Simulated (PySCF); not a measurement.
The dipole of `CCCNNC1CC1` from its density and from atomic charges.

Coordinates (GFN2-xTB, Å) and charges (e) from the PBE0/pcSseg-1 density (PySCF):

```tsv
atom	x	y	z	Mulliken	IAO	Hirshfeld	ESP-fitted
C1	3.291	-0.137	-0.682	-0.2886	-0.4186	-0.1174	-0.1937
C2	2.331	-0.757	0.327	-0.2764	-0.2553	-0.0667	+0.0895
C3	1.107	0.112	0.601	-0.0561	-0.1540	-0.0343	-0.0494
N4	0.174	0.065	-0.515	-0.3279	-0.3254	-0.1217	-0.5283
N5	-0.960	0.902	-0.389	-0.3379	-0.3259	-0.1189	-0.4489
C6	-2.005	0.305	0.390	-0.0841	-0.0353	-0.0101	+0.0908
C7	-3.409	0.544	-0.080	-0.1953	-0.2981	-0.0976	-0.4184
C8	-2.777	-0.801	-0.261	-0.1741	-0.2883	-0.0945	-0.2027
H9	2.819	-0.023	-1.655	+0.1066	+0.1310	+0.0383	+0.0340
H10	3.623	0.843	-0.343	+0.1088	+0.1354	+0.0375	+0.0524
H11	4.166	-0.770	-0.805	+0.1206	+0.1449	+0.0431	+0.0553
H12	1.987	-1.726	-0.038	+0.1243	+0.1433	+0.0384	+0.0157
H13	2.859	-0.916	1.270	+0.1185	+0.1360	+0.0407	+0.0006
H14	1.427	1.147	0.830	+0.0818	+0.0919	+0.0197	+0.0567
H15	0.578	-0.276	1.478	+0.1254	+0.1356	+0.0360	+0.0826
H16	0.646	0.330	-1.377	+0.1821	+0.2445	+0.1008	+0.3814
H17	-0.716	1.824	-0.011	+0.1655	+0.2202	+0.0976	+0.2998
H18	-1.846	0.234	1.467	+0.1095	+0.1132	+0.0309	+0.1084
H19	-4.185	0.662	0.662	+0.1202	+0.1443	+0.0434	+0.1545
H20	-3.534	1.160	-0.956	+0.1259	+0.1547	+0.0437	+0.1686
H21	-2.473	-1.082	-1.255	+0.1292	+0.1589	+0.0451	+0.1376
H22	-3.113	-1.621	0.354	+0.1221	+0.1469	+0.0461	+0.1133
```

Problem. Form Σ q r in debye for every column and set it beside the full dipole.

Solution. The full density gives (1.14, 0.71, 0.92) D, 1.63 D in size; dipole vectors point from the negative to the positive end.

```
    scheme    μx     μy    μz  size (D)  share of the full size (%)  angle to the full dipole (°)
  Mulliken  0.24  -0.33  1.14      1.21                          75                            56
       IAO  0.66   0.22  0.87      1.11                          68                            20
 Hirshfeld  0.68   0.23  0.17      0.73                          45                            24
ESP-fitted  1.14   0.74  0.91      1.64                         101                             1
```

Problem. Which set comes closest?

Solution. Length of the difference vector: ESP-fitted 0.03 D, IAO 0.69 D, Hirshfeld 1.00 D, Mulliken 1.39 D. Closest: ESP-fitted. ESP charges are fitted to the potential around the molecule, whose slowest-falling term is the dipole's. The schemes that divide the density aren't constrained to reproduce the dipole.

Problem. What is left for the Hirshfeld atoms' own dipoles?

Solution. The Hirshfeld atoms' densities add up to the full density, so μ = Σ q r + Σ (atomic dipoles). The atomic dipoles sum to (1.14, 0.71, 0.92) − (0.68, 0.23, 0.17) = (0.46, 0.48, 0.75) D, 1.00 D in size.

Problem. With the origin at the mean of the coordinates, (0.000, 0.001, -0.045) Å, which are the largest single terms, by size, of the Hirshfeld dipole along the direction of the full one?

Solution. C8 +1.10, C1 -1.06, C7 +1.02, H21 -0.63, H22 -0.59 D; all 22 atoms together +0.67 D. The single terms depend on the origin, their sum doesn't.

Problem. Give the size of the full dipole in other units.

Solution. 1.63 D = 0.640 au = 0.339 e·Å = 5.43 × 10⁻³⁰ C·m.

Isolated species at its GFN2-xTB geometry (one conformer only).

The run behind these numbers computed NMR shieldings as well. On an Arm Neoverse V1 with one thread (shared host), this took 39 s of wall time.

Shape of the structure used: `[CH3:1][CH2:2][CH2:3][NH:4][NH:5][CH:6]1[CH2:7][CH2:8]1`: C1–C2–C3–N4 74°, C2–C3–N4–N5 -177°, C3–N4–N5–C6 -83°, N4–N5–C6–C7 -141°.
